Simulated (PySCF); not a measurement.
Input for PySCF:
```python
from pyscf import gto, scf, dft

mol = gto.M(
    atom='''
O    -0.14811082    0.53456114   -0.02519942
H    -0.84520671   -0.04688155    0.05995853
H     0.74561196   -0.19114655    0.06199381
''',
    basis='def2-svp',
    spin=2,
    verbose=4,
)

mf = dft.UKS(mol)
mf.xc = 'b3lyp'
mf.kernel()
g = mf.nuc_grad_method()
grad = g.kernel()
```

Problem. What does this run give for the dipole moment, Mulliken (on the basis functions themselves) charges in atom order?

Solution. 
```json
{
  "dipole_moment": "2.06 D",
  "Mulliken (on the basis functions themselves) charges in atom order": "O1 0.29, H2 0.02, H3 -0.31"
}
```

These values belong to the state on which the SCF converged, which isn't shown to be the lowest.
